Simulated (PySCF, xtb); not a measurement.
Ligand exchange on a metal centre used in film growth or etching (Mo F-OH). Gas-phase values, no solvent. One relaxed conformer of one stereoisomer stands for each species (mer for [Mo(F)3(OH)3]); it need not be the lowest, and other cis/trans or fac/mer arrangements would give other values.

Quantity: redistribution energy (mixed species minus the weighted end members), in kJ/mol.

Level 1: TPSSh-D3(BJ)/def2-TZVP // TPSS-D3(BJ)/def2-SVP (PySCF)
Level 2: PBE/6-31G* (LANL2DZ on Mo) // TPSS-D3(BJ)/def2-SVP (PySCF)
Level 3: frozen-core MP2/6-31G* (LANL2DZ on Mo) // TPSS-D3(BJ)/def2-SVP (PySCF)
Level 4: GFN2-xTB (xtb)

```
species                                 level 2  level 3  level 4
--------------------------------------  -------  -------  -------
3 of 6 F replaced by OH: [Mo(F)3(OH)3]   -19.02   -26.72    -76.6
5 of 6 F replaced by OH: [Mo(F)(OH)5]    -12.73   -19.14    -43.9
2 of 6 F replaced by OH: [Mo(F)4(OH)2]     1.28    -8.55    -70.8
4 of 6 F replaced by OH: [Mo(F)2(OH)4]   -15.92   -25.19    -70.4
1 of 6 F replaced by OH: [Mo(F)5(OH)]      5.31    -4.63    -44.9
```

Q: What does level 1 give for each?

A: 
- 3 of 6 F replaced by OH: [Mo(F)3(OH)3]: -28.39
- 5 of 6 F replaced by OH: [Mo(F)(OH)5]: -15.30
- 2 of 6 F replaced by OH: [Mo(F)4(OH)2]: -17.13
- 4 of 6 F replaced by OH: [Mo(F)2(OH)4]: -24.59
- 1 of 6 F replaced by OH: [Mo(F)5(OH)]: -9.86
